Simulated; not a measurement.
Reactions of BFGeH5NO, SMILES `NB(F)[O][GeH3]`.

Computed with an electronic-structure code on PBE0-D4/def2-TZVP structures; ΔE is electronic, products minus reactants. CCSD(T)/CBS adds triple-zeta CCSD(T) − MP2 to the extrapolated MP2 energy (def2 sets, frozen cores). This one scheme is used for every species. DFT in def2-TZVPP. For Ge, Se outer-core shells are correlated without core-valence functions, which leaves a few kJ/mol of doubt a bond. Scalar relativity is left out up to krypton. Each species was taken in one conformer, which may not be the lowest.

```json
{"reaction": "`NB(F)[O][GeH3]` + `C[SiH2]N[SiH3]` → `[SiH3][NH][GeH3]` + `C[SiH2]OB(N)F`", "PBE-D4 (kcal/mol)": "-3.5", "CCSD(T)/CBS(def2) (kcal/mol)": "-4.6"}
{"reaction": "`NB(F)[O][GeH3]` + `O[SiH](F)[SeH]` → `NB(F)[SeH]` + `O[SiH](F)[O][GeH3]`", "PBE-D4 (kcal/mol)": "2.8", "CCSD(T)/CBS(def2) (kcal/mol)": "0.8"}
{"reaction": "`NB(F)[O][GeH3]` + HCl → `NB(Cl)[O][GeH3]` + H–F", "PBE-D4 (kcal/mol)": "13.0", "CCSD(T)/CBS(def2) (kcal/mol)": "13.5"}
{"reaction": "`NB(F)[O][GeH3]` + `N[SiH2][SiH3]` → `[SiH3][SiH2][NH][GeH3]` + `NB(O)F`", "PBE-D4 (kcal/mol)": "5.8", "CCSD(T)/CBS(def2) (kcal/mol)": "5.9"}
{"reaction": "`NB(F)[O][GeH3]` + `[CH3][AlH2]` → `[CH3][AlH][GeH3]` + `NB(O)F`", "PBE-D4 (kcal/mol)": "-2.7", "CCSD(T)/CBS(def2) (kcal/mol)": "0.6"}
{"reaction": "`NB(F)[O][GeH3]` + `C[SiH2][Se]C=O` → `O=C[Se][GeH3]` + `C[SiH2]OB(N)F`", "PBE-D4 (kcal/mol)": "-15.4", "CCSD(T)/CBS(def2) (kcal/mol)": "-17.3"}
{"reaction": "`NB(F)[O][GeH3]` + H₂O → `NB(O)F` + `[OH][GeH3]`", "PBE-D4 (kcal/mol)": "3.3", "CCSD(T)/CBS(def2) (kcal/mol)": "4.8"}
{"reaction": "`NB(F)[O][GeH3]` + `F[SiH](F)[CH2][GeH3]` → `NB(F)[CH2][GeH3]` + `F[SiH](F)[O][GeH3]`", "PBE-D4 (kcal/mol)": "-1.8", "CCSD(T)/CBS(def2) (kcal/mol)": "-3.3"}
{"reaction": "`NB(F)[O][GeH3]` + `CO[SiH2]OC` → `CO[SiH2][O][GeH3]` + `COB(N)F`", "PBE-D4 (kcal/mol)": "-0.4", "CCSD(T)/CBS(def2) (kcal/mol)": "-1.1"}
{"reaction": "`NB(F)[O][GeH3]` + `CC(=O)OC(C)C` → `CC(C)OB(N)F` + `CC(=O)[O][GeH3]`", "PBE-D4 (kcal/mol)": "0.8", "CCSD(T)/CBS(def2) (kcal/mol)": "1.5"}
```

Largest T1 diagnostic: 0.014, for `CC(=O)[O][GeH3]`.

Wall-clock times of runs on species here (2 to 17 atoms): PBE-D4/def2-TZVPP single point (28 runs), 0.2 to 6 s each on 2 to 4 threads, plus one NVIDIA H100 GPU for 4 of the runs; PBE0-D4/def2-TZVP vibrational analysis (18 runs), 0.8 s to 3.6 min each on 2 to 4 threads, plus one NVIDIA H100 GPU for one of the runs. They ran on various AMD EPYC, Arm Neoverse and Intel Xeon processors (where recorded). Some hosts and some GPUs were shared, and the program was a development build.
